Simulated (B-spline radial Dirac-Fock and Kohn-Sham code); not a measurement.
# What relativity does to the binding energies of Bk⁸⁹⁺

System: the Bk⁸⁹⁺ ion, [He] 2s2 2p4.

Both columns are ΔSCF binding energies of the configuration average from a B-spline atomic structure program: non-relativistic Hartree-Fock with a point nucleus, and Dirac-Fock with a finite nucleus and the Coulomb interaction alone, averaged over the two j levels with weights 2j+1.

```csv
shell,Hartree-Fock (eV),Dirac-Fock (eV),shift (eV),shift (%)
1s,122937.0,143414.6,+20477.60,+16.66
2s,29058.1,35242.8,+6184.65,+21.28
2p,28678.7,31148.7,+2469.98,+8.61
```

Relativity binds 1s, 2s, 2p more strongly, among those listed most of all 2s in relative terms.

Values without a named source are computed, but for edge energies of neutral atoms, which are taken from tables.
